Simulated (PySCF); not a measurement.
Isomers C₄H₁₀ClPSi₂:

A. SMILES [C@]1([SiH2]C)(Cl)C=C[Si@H]1P
B. `C[C@@H](Cl)[Si@H](P)C#C[SiH3]`
C. `C=C/C(=C\[SiH3])[Si@H](P)Cl`

Spectrum 1. ¹³C{¹H} NMR (computed): δ 168.1 (C), 146.7 (CH), 145.1 (CH), 129.5 (CH2).

Spectrum 2. ¹³C{¹H} NMR (computed): δ 118.0 (C), 116.4 (C), 51.0 (CH), 24.3 (CH3).

Spectrum 3. ¹³C{¹H} NMR (computed): δ 167.4 (CH), 145.8 (CH), 53.4 (C), -4.4 (CH3).

PySCF calculation with σ from GIAO-PBE0/pcSseg-1 and geometry from GFN2-xTB; a single conformation, fast rotation and ring inversion assumed for equivalent nuclei, no solvent, relativity neglected.

Referencing at the same level of theory: TMS for ¹³C (σref 186.93). Splittings of carbon signals by F and P are missing where no couplings were computed. Shifts are as computed. Against solution values, carbons near 30 ppm lie about +3 ppm off and those near 130 ppm about +5 ppm; carbons on Cl a further +6 ppm. Of 1309 compounds with measured shifts, 239 miss one by over three times the rms of a fit or turn the order of signals round; such compounds aren't used in these exercises. Carbons bonded to Cl come out too deshielded.

Problem. Match each spectrum to its structure.

Solution. 1–C, 2–B, 3–A.

- Spectrum 1 (C): 4 ¹³C signals; δC 146.7 is an alkene CH; δC 145.1 is an alkene CH.
- Spectrum 2 (B): 4 ¹³C signals; δC 51.0 is an sp3 CH bonded to Cl and Si; δC 24.3 is a methyl carbon.
- Spectrum 3 (A): 4 ¹³C signals; δC 145.8 is an alkene CH; δC 53.4 is an allylic fully substituted sp3 carbon bonded to Cl and 2 Si.

Timing: 3 timed runs behind this (PBE0/pcSseg-1 NMR shielding; inputs of 18 atoms) needed 47 to 50 s of wall time each, on one thread of Arm Neoverse V1. The hosts were shared, so the times are rough.
